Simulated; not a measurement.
Task: All-electron atom: Po II in [Xe] 4f13 5d10 6s2 6p4 (not the ground configuration). Method: Dirac Kohn-Sham, PBEsol, spin-unpolarised, spherical densities, finite nucleus; open shells fill j = l - 1/2 first; Fermi nuclear charge, rms radius 5.5628 fm; computed with a radial shooting solver on a logarithmic mesh with Libxc functionals. Some entries of the table are withheld. Estimate them.

| orbital | occ. | eigenvalue (eV) | <1/r> (bohr^-1) | <r^2> (bohr^2) |
|---|---|---|---|---|
| 1s1/2 | 2 | -93033.45 | 105.1 | 0.0003359 |
| 2s1/2 | 2 | -16803.48 | 26.10 | 0.005023 |
| 2p1/2 | 2 | -16162.75 | 26.07 | 0.003518 |
| 2p3/2 | 4 | -13708.30 | 20.52 | 0.004696 |
| 3s1/2 | 2 | -4103.784 | 9.564 | 0.03251 |
| 3p1/2 | 2 | -3811.801 | 9.480 | 0.02946 |
| 3p3/2 | 4 | -3260.428 | 8.024 | 0.03574 |
| 3d3/2 | 4 | -2779.837 | 7.925 | 0.02716 |
| 3d5/2 | 6 | -2663.393 | 7.606 | 0.02886 |
| 4s1/2 | 2 | -976.3723 | 4.085 | 0.1540 |
| 4p1/2 | 2 | -848.4695 | 3.979 | 0.1554 |
| 4p3/2 | 4 | -710.5032 | 3.476 | 0.1854 |
| 4d3/2 | 4 | -501.9085 | 3.287 | 0.1900 |
| 4d5/2 | 6 | -476.0313 | 3.175 | 0.2001 |
| 4f5/2 | 6 | -204.9554 | 2.867 | 0.2092 |
| 4f7/2 | 7 | -198.8142 | 2.825 | 0.2149 |
| 5s1/2 | 2 | -190.1217 | 1.746 | 0.7163 |
| 5p1/2 | 2 | -144.2540 | (1) | 0.8045 |
| 5p3/2 | 4 | -115.7835 | (2) | 0.9726 |
| 5d3/2 | 4 | -50.1102 | 1.189 | (3) |
| 5d5/2 | 6 | -46.3199 | 1.147 | (4) |
| 6s1/2 | 2 | -27.0400 | 0.6664 | 4.268 |
| 6p1/2 | 2 | -16.5246 | 0.5591 | 5.974 |
| 6p3/2 | 2 | -13.3150 | 0.4901 | 7.572 |

Result: 
(1) 5p1/2 <1/r> (bohr^-1): 1.631
(2) 5p3/2 <1/r> (bohr^-1): 1.445
(3) 5d3/2 <r^2> (bohr^2): 1.413
(4) 5d5/2 <r^2> (bohr^2): 1.508

The calculation behind this took 0.17 s (wall time) on one thread (processor not recorded).
